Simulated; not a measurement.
Species: C. Configuration: [He] 2s2 2p2.

All-electron calculation, Dirac Kohn-Sham, LDA (Slater exchange, Perdew-Zunger correlation), spin-unpolarised, spherical densities, point nucleus; open shells fill j = l - 1/2 first. Program: a radial shooting solver on a logarithmic mesh with Libxc functionals.

Energy parts (Ry):
part                      energy
total                  -74.88184
kinetic                 74.47545
electron-nucleus      -175.16680
Hartree                 35.26865
exchange-correlation    -9.45914

Orbitals (lengths in bohr, moments of r in powers of bohr; <r^-3> diverges for s and p1/2; r(90%) holds 90 % of the orbital's charge):
\begin{tabular}{lrrrrr}
orbital & occ. & eigenvalue (Ry) & r(90%) & <r^-3> & small-component weight \\ \hline
1s1/2 & 2 & -19.90325 & 0.490 & - & 4.19e-04 \\
2s1/2 & 2 & -1.00251 & 2.54 & - & 4.39e-05 \\
2p1/2 & 2 & -0.39852 & 3.12 & - & 3.29e-05 \\
2p3/2 & 0 & -0.39787 & 3.13 & 1.737 & 3.28e-05 \\
\end{tabular}

The highest occupied level is 2p1/2 at -5.422 eV. Summed over all electrons, <r^2> = 14.73 bohr^2, which gives a Langevin (diamagnetic) susceptibility term of -11.7 x 10^-6 cm^3/mol.

The calculation behind this took 0.04 s on one thread of Arm Neoverse V2. The host was shared with other jobs, which can slow a run.
